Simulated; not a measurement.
```yaml
crystal:
  periodic: [false, false, false]
  atoms:
    - {symbol: O, position_ang: [0.560315, -1.820452, -1.056901]}
    - {symbol: C, position_ang: [0.161346, -0.812781, -0.365674]}
    - {symbol: Cl, position_ang: [0.871017, -0.883552, 1.977705]}
    - {symbol: B, position_ang: [-0.707808, -0.529209, 0.934871]}
    - {symbol: C, position_ang: [-0.614288, 1.036800, 0.468149]}
    - {symbol: C, position_ang: [0.418461, 0.633141, -0.624575]}
    - {symbol: H, position_ang: [1.215938, -1.562969, -1.724951]}
    - {symbol: H, position_ang: [-1.661957, -1.137424, 1.321835]}
    - {symbol: H, position_ang: [-1.531609, 1.418372, 0.015522]}
    - {symbol: H, position_ang: [-0.246356, 1.760686, 1.193316]}
    - {symbol: H, position_ang: [0.159072, 0.902053, -1.656995]}
    - {symbol: H, position_ang: [1.452864, 0.939935, -0.448404]}
basis:
  gaussian: {orbitals: x2c-TZVPPall}
magnetization: {spin_polarized: true, initial_magnetization: 4}
hamiltonian: {xc: {name: r2SCAN0}, dispersion: d3bj}
output: {forces: true}
```

```sh
$ dft run in.yaml --threads 4 --pin off --events-out ev --progress --plain --max-ram 10444MiB
```

Output, abridged:

```
Warning: the engine holds no damping parameters fitted to this dispersion correction and functional, so the run takes those fitted to r2scan0 beside the three-body term, which d3bj leaves out (hamiltonian.dispersion, under Limitations)
Functional definition: r2SCAN0
1519 factors; their error is unknown
mean field evaluation 1: about -18456.3513 eV, gradient 6.5e1 eV
mean field evaluation 2: about -18248.8691 eV, gradient 2.0e2 eV
mean field evaluation 4: about -18476.5602 eV, gradient 3.0e1 eV
mean field evaluation 8: about -18482.5096 eV, gradient 7.5e-1 eV
mean field evaluation 16: about -18482.5391 eV, gradient 5.5e-2 eV
mean field evaluation 32: about -18482.5670 eV, gradient 3.5e-4 eV
mean field -18482.56703266 eV, -679.2218105165 hartree, gradient 1.1e-5 eV, S^2 6.020243; 8 other end points of the search recorded, 0 dependent functions left out
reference -18482.56704606 eV, -679.2218110087 hartree; 29, 25 occupied and 252, 256 virtual orbitals, 1519 factors
Total energy: -18482.65912252 eV, -679.2251947561 hartree
Relativity: scalar
Atom 0 at     0.560315    -1.820452    -1.056901 Å, force    -2.566690    -0.942041     3.041183 eV/Å
Atom 1 at     0.161346    -0.812781    -0.365674 Å, force     0.932459    -2.529743    -2.792398 eV/Å
Atom 2 at     0.871017    -0.883552     1.977705 Å, force    -0.840223     0.113992     0.943840 eV/Å
Atom 3 at    -0.707808    -0.529209     0.934871 Å, force     1.723078    -1.333224     0.986978 eV/Å
Atom 4 at    -0.614288     1.036800     0.468149 Å, force     0.758689     3.777513    -1.240432 eV/Å
Atom 5 at     0.418461     0.633141    -0.624575 Å, force    -1.249296     1.668064     0.908422 eV/Å
Atom 6 at     1.215938    -1.562969    -1.724951 Å, force     2.195538     1.007208    -2.621672 eV/Å
Atom 7 at    -1.661957    -1.137424     1.321835 Å, force    -0.250313     0.216809    -0.281314 eV/Å
Atom 8 at    -1.531609     1.418372     0.015522 Å, force    -0.248640    -0.668940     0.399843 eV/Å
Atom 9 at    -0.246356     1.760686     1.193316 Å, force    -0.115756    -0.452625     0.244839 eV/Å
Atom 10 at     0.159072     0.902053    -1.656995 Å, force    -0.376510    -0.381387    -0.062182 eV/Å
Atom 11 at     1.452864     0.939935    -0.448404 Å, force     0.037664    -0.475625     0.472894 eV/Å
Dipole moment:    -0.512260     0.802808     0.842705 e Å
```

In this input the spin is set far too high for this molecule. The run converged. The result belongs to that input, not to the molecule as meant.
